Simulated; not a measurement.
Fm6+, 94 electrons, occupied as [Rn] 5f8.

All-electron calculation, Dirac Kohn-Sham, exchange-only PBE, spin-unpolarised, spherical densities, finite nucleus; open shells fill j = l - 1/2 first; Fermi nuclear charge, rms radius 5.89 fm (estimated from 0.836 A^(1/3) + 0.57 fm). Program: a radial shooting solver on a logarithmic mesh with Libxc functionals.

Energy parts (eV):
| part | energy |
|---|---|
| total | -948777.00 |
| kinetic | 1221398.66 |
| electron-nucleus | -2496579.45 |
| Hartree | 341404.75 |
| exchange | -15000.95 |

Orbitals (lengths in bohr, moments of r in powers of bohr; r(90%) holds 90 % of the orbital's charge):
\begin{tabular}{lrrrrr}
orbital & occ. & eigenvalue (eV) & <r> & r(90%) & <r^4> \\ \hline
1s1/2 & 2 & -142224.9 & 0.01201 & 0.0225 & 1.242e-07 \\
2s1/2 & 2 & -27513.83 & 0.04948 & 0.0789 & 0.00001609 \\
2p1/2 & 2 & -26653.79 & 0.03950 & 0.0677 & 8.905e-06 \\
2p3/2 & 4 & -20807.78 & 0.05089 & 0.0828 & 0.00001968 \\
3s1/2 & 2 & -7189.633 & 0.1294 & 0.192 & 0.0005712 \\
3p1/2 & 2 & -6786.625 & 0.1208 & 0.184 & 0.0004749 \\
3p3/2 & 4 & -5410.538 & 0.1412 & 0.212 & 0.0008437 \\
3d3/2 & 4 & -4775.031 & 0.1211 & 0.188 & 0.0005221 \\
3d5/2 & 6 & -4510.616 & 0.1270 & 0.196 & 0.0006113 \\
4s1/2 & 2 & -1980.280 & 0.2792 & 0.400 & 0.01112 \\
4p1/2 & 2 & -1792.004 & 0.2760 & 0.400 & 0.01105 \\
4p3/2 & 4 & -1418.308 & 0.3147 & 0.454 & 0.01837 \\
4d3/2 & 4 & -1120.687 & 0.3084 & 0.456 & 0.01835 \\
4d5/2 & 6 & -1054.329 & 0.3195 & 0.471 & 0.02097 \\
4f5/2 & 6 & -662.2418 & 0.3021 & 0.464 & 0.01949 \\
4f7/2 & 8 & -643.8012 & 0.3074 & 0.471 & 0.02076 \\
5s1/2 & 2 & -521.1070 & 0.5666 & 0.798 & 0.1797 \\
5p1/2 & 2 & -442.9919 & 0.5829 & 0.828 & 0.2063 \\
5p3/2 & 4 & -345.5199 & 0.6627 & 0.940 & 0.3441 \\
5d3/2 & 4 & -230.5372 & 0.7205 & 1.04 & 0.5138 \\
5d5/2 & 6 & -215.8912 & 0.7468 & 1.08 & 0.5931 \\
6s1/2 & 2 & -137.2958 & 1.194 & 1.68 & 3.520 \\
6p1/2 & 2 & -111.9048 & 1.294 & 1.83 & 4.956 \\
6p3/2 & 4 & -92.9045 & 1.487 & 2.11 & 8.579 \\
5f5/2 & 6 & -87.4973 & 0.9601 & 1.47 & 2.032 \\
5f7/2 & 2 & -85.0663 & 0.9802 & 1.50 & 2.212 \\
\end{tabular}

The highest occupied level is 5f7/2 at -85.066 eV. The electron density at the nucleus is 1.218e+07 e/bohr^3. Summed over all electrons, <r^2> = 38.92 bohr^2, which gives a Langevin (diamagnetic) susceptibility term of -30.8 x 10^-6 cm^3/mol. The density falls to 0.001 e/bohr^3 at r = 2.97 bohr.

The calculation behind this took 0.2 s of wall time on one thread (processor not recorded).
